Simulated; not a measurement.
Values are calculated unless marked as measured or tabulated.
No71+, configuration [Ar] 3d10 4s2 4p1 (the NIST ground configuration). Code: a radial shooting solver on a logarithmic mesh with Libxc functionals. Model: Dirac Kohn-Sham, exchange-only PBE, spin-unpolarised, spherical densities, finite nucleus; open shells fill j = l - 1/2 first; Fermi nuclear charge, rms radius 5.9 fm (estimated from 0.836 A^(1/3) + 0.57 fm).

Unscreened Slater integrals over Kohn-Sham orbitals (cm^-1). Large and small components are both included. Empty in this configuration: 4p3/2.

integral,value
"F0(4p1/2,4p1/2)",827770
"F0(4p1/2,4s1/2)",816090
"G1(4p1/2,4s1/2)",530700
"F0(4p1/2,3d5/2)",1022000
"G3(4p1/2,3d5/2)",108910
"F0(4p1/2,3d3/2)",1033000
"G1(4p1/2,3d3/2)",106540
"F0(4p1/2,4p3/2)",779420
"G2(4p1/2,4p3/2)",361710
"F0(4s1/2,4s1/2)",805990
"F0(4s1/2,3d5/2)",997410
"G2(4s1/2,3d5/2)",102830
"F0(4s1/2,3d3/2)",1007200
"G2(4s1/2,3d3/2)",99880
"F0(4s1/2,4p3/2)",770760
"G1(4s1/2,4p3/2)",491790
"F0(3d5/2,3d5/2)",1653400
"F2(3d5/2,3d5/2)",852660
"F4(3d5/2,3d5/2)",551060
"F0(3d5/2,3d3/2)",1691300
"F2(3d5/2,3d3/2)",863370
"G2(3d5/2,3d3/2)",830120
"G4(3d5/2,3d3/2)",535990
"F0(3d5/2,4p3/2)",937320
"F2(3d5/2,4p3/2)",280130
"G1(3d5/2,4p3/2)",88650
"G3(3d5/2,4p3/2)",91142
"F0(3d3/2,3d3/2)",1733200
"F2(3d3/2,3d3/2)",878710
"F0(3d3/2,4p3/2)",946570
"F2(3d3/2,4p3/2)",272300
"G1(3d3/2,4p3/2)",88332
"G3(3d3/2,4p3/2)",88377
"F0(4p3/2,4p3/2)",741720
"F2(4p3/2,4p3/2)",378770

The calculation behind this took 0.08 s (wall time) on one thread (processor not recorded).
